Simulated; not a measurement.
Es LV, configuration [Kr] 4d9. Calculated with a radial shooting solver on a logarithmic mesh with Libxc functionals: scalar-relativistic Kohn-Sham, SCAN, spin-polarised, spherical densities, finite nucleus; open shells are filled with parallel spins first (spin-orbit coupling, left out, can overturn this in heavy ions); meta-GGA in the generalised Kohn-Sham scheme; Fermi nuclear charge, rms radius 5.85 fm (estimated from 0.836 A^(1/3) + 0.57 fm).

Normalised radial functions P(r) = r R(r), r in bohr:

r,3d down,4s up,4p down
0.00189,0.0008,0.5505,0.0446
0.002384,0.0015,0.6032,0.0637
0.00303,0.0027,0.6482,0.0919
0.003852,0.0051,0.6749,0.1317
0.004897,0.0095,0.6714,0.1872
0.006176,0.0173,0.6256,0.2599
0.007851,0.0319,0.5187,0.3589
0.009981,0.0583,0.3370,0.4844
0.01269,0.1049,0.0749,0.6332
0.016,0.1820,-0.2436,0.7868
0.02034,0.3138,-0.5975,0.9262
0.02586,0.5241,-0.8920,0.9943
0.03287,0.8391,-1.0022,0.9181
0.04146,1.2583,-0.8114,0.6366
0.0527,1.7938,-0.2490,0.1006
0.067,2.3573,0.5675,-0.6018
0.08517,2.7970,1.2771,-1.2157
0.1074,2.9281,1.3916,-1.3667
0.1365,2.6322,0.6161,-0.7764
0.1736,1.9499,-0.8090,0.4687
0.2207,1.1373,-2.0365,1.7294
0.2783,0.5101,-2.2984,2.2340
0.3538,0.1550,-1.6263,1.7986
0.4497,0.0295,-0.7264,0.9290
0.5717,0.0031,-0.1931,0.2936
0.721,0.0002,-0.0296,0.0552
0.9166,0.0000,-0.0020,0.0048

3d down: eigenvalue -7178.0 eV, 0 radial nodes, <r> = 0.125 bohr, 90 % of the charge inside 0.192 bohr. 4s up: eigenvalue -4317.7 eV, 3 radial nodes at r = 0.0134, 0.0570, 0.152 bohr, <r> = 0.268 bohr, 90 % of the charge inside 0.380 bohr. 4p down: eigenvalue -3804.8 eV, 2 radial nodes at r = 0.0547, 0.160 bohr, <r> = 0.285 bohr, 90 % of the charge inside 0.407 bohr.

The run behind this took 0.23 s on one thread (processor not recorded).
